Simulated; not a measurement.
Results at the PBE0-D4/def2-TZVP geometry: HOMO energy (ωB97M-V/def2-TZVPP) -9.35 eV; HOMO–LUMO gap (PBE0/def2-TZVPP) 5.82 eV; LUMO energy (PBE0/def2-TZVPP) -1.42 eV.

Each molecule was computed in one conformer, which needn't be the lowest.

Problem. Which molecule gave them?
A. `[BH2][Ga]([BH2])[F]`
B. `[SiH3]SS[SiH3]`
C. `CBC(C)N`
D. `N[SiH](F)[CH2][AlH2]`

Solution. B. The others give `[BH2][Ga]([BH2])[F]`: -9.43, 4.45, -2.89; `N[SiH](F)[CH2][AlH2]`: -9.72, 7.40, -0.13; `CBC(C)N`: -9.14, 6.01, -0.72.

Wall-clock time of a run on species here: PBE0-D4/def2-TZVP vibrational analysis, 2.8 min. It ran on 2 threads of Intel Xeon at 2.7 GHz. Shared host; development build.
